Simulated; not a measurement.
oxalic acid (C₂H₂O₄), SMILES O=C(O)C(=O)O.

Geometry: ωB97X-D3(BJ)/def2-SVP. One conformer was computed; it need not be the lowest.

Two levels are set side by side: PBE/def2-SVPD and PBE0/def2-SVPD. Energy differences of separate SCF runs at the same geometry; the states with an electron removed or added have multiplicity 2 and 2. Differences are taken from unrounded values.

```csv
quantity,PBE
vertical ionisation energy (eV),10.20
vertical singlet–triplet gap (eV),3.34
```

Q: These are the PBE values. What does PBE0 give? (The exact figures need the calculation; the answer reports its results.)

A: 
```csv
quantity,PBE0,PBE minus PBE0
vertical ionisation energy (eV),10.74,-0.54
vertical singlet–triplet gap (eV),3.69,-0.35
```
